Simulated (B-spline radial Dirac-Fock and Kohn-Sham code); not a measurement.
## Form factor and incoherent scattering function of Np⁸²⁺

System: neptunium as Np⁸²⁺, configuration 1s2 2s2 2p6 3s1.

Method: relativistic Hartree-Fock (Dirac-Fock) wave functions, averaged over the configuration. Computed with an atomic code on a B-spline grid. f₀ is the Fourier transform of the spherical electron density, S the Waller-Hartree incoherent function, and s = sin θ/λ.

```csv
s (Å⁻¹),f₀,S
0,11.000,0.000
0.06,10.999,0.002
0.08,10.998,0.003
0.09,10.997,0.004
0.12,10.995,0.008
0.15,10.992,0.012
0.18,10.989,0.017
0.23,10.981,0.028
0.28,10.973,0.041
0.35,10.957,0.064
0.44,10.932,0.101
0.55,10.895,0.157
0.68,10.840,0.236
0.85,10.753,0.361
1.06,10.621,0.543
1.31,10.433,0.791
1.64,10.141,1.153
2.04,9.734,1.617
2.54,9.173,2.197
3.16,8.440,2.893
3.94,7.527,3.734
4.91,6.465,4.735
6.11,5.301,5.855
```

f₀ starts at the number of electrons, 11, and has fallen to half at s ≈ 5.91 Å⁻¹. The sum of ⟨r²⟩ over the electrons is 0.04767 bohr².
